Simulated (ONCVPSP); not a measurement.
# boron: excitation energies, all-electron against ONCV

- Element: boron
- Generator: ONCVPSP 4.0.1
- Type: optimised norm-conserving Vanderbilt (ONCV)
- Functional: LDA (Perdew-Wang 92)
- Relativity: scalar-relativistic
- Frozen core: [He]
- Valence charge: 3
- Reference configuration: 2s2 2p1
- Partial waves: 2s: rc 1.35 bohr, ncon 3, nbas 8, qcut 4.6 1/bohr, 2 projectors, debl 3.9 Ha; 2p: rc 3.75 bohr, ncon 3, nbas 8, qcut 2.8 1/bohr, 2 projectors, debl 0.15 Ha
- Local potential: polynomial inside 1.35 bohr (lpopt 2, dvloc0 0 Ha)
- Core correction: Teter function, fcfact 4.75, rcfact 1.55

Energies are relative to the spin-unpolarised reference configuration 2s2 2p1; without spin polarisation the order of configurations can differ from experiment.

```tsv
valence configuration	charge	ΔE all-electron (eV)	error AE − PS (meV)
2s2 2p0	+1	8.321	+356
2s1 2p0	+2	33.619	+980
2s2 2p0.5	+0.5	2.940	+63
2s1 2p2	0	5.685	-85
```

Levels in the configuration 2s1 2p0:

```tsv
level	all-electron (eV)	pseudo (eV)
2s	-31.333	-30.642
```

The ONCVPSP run behind this took 3.7 s (wall time) on one thread (processor not recorded).
